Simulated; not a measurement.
Reactions of AlBClH3, SMILES `[AlH2][BH]Cl`.

Program: an electronic-structure code. Geometries: PBE0-D4/def2-TZVP. ΔE: electronic, gas phase. CBS: MP2 limit from def2 TZ/QZ plus the TZ coupled-cluster correction, frozen cores. This one scheme is used for every species. DFT in def2-TZVPP. For Ga outer-core shells are correlated without core-valence functions, which leaves a few kJ/mol of doubt a bond. Scalar relativity is left out up to krypton. Each species was taken in one conformer, which may not be the lowest.

| reaction | PBE-D4 (kJ/mol) | CCSD(T)/CBS(def2) (kJ/mol) |
| --- | --- | --- |
| `[AlH2][BH]Cl` + `O[SiH](O)O` → `O[SiH](O)[O][AlH2]` + `BCl` | -173 | -193 |
| `[AlH2][BH]Cl` + H₂O → `O[BH][AlH2]` + HCl | -35 | -32 |
| `[AlH2][BH]Cl` + HCl → `[AlH2][Cl]` + `BCl` | -184 | -199 |
| `[AlH2][BH]Cl` + `[CH3][GaH][CH3]` → `[CH3][Ga]([CH3])[BH]Cl` + `[AlH3]` | -12 | -15 |

Largest T1 diagnostic: 0.014, for `O[BH][AlH2]`.

Wall times of runs on species here: PBE0-D4/def2-TZVP vibrational analysis (10 runs), 0.8 s to 3.9 min each. They ran on 2 to 4 threads of AMD EPYC 9R45 or Arm Neoverse V1 (where recorded). Some shared hosts; development build.
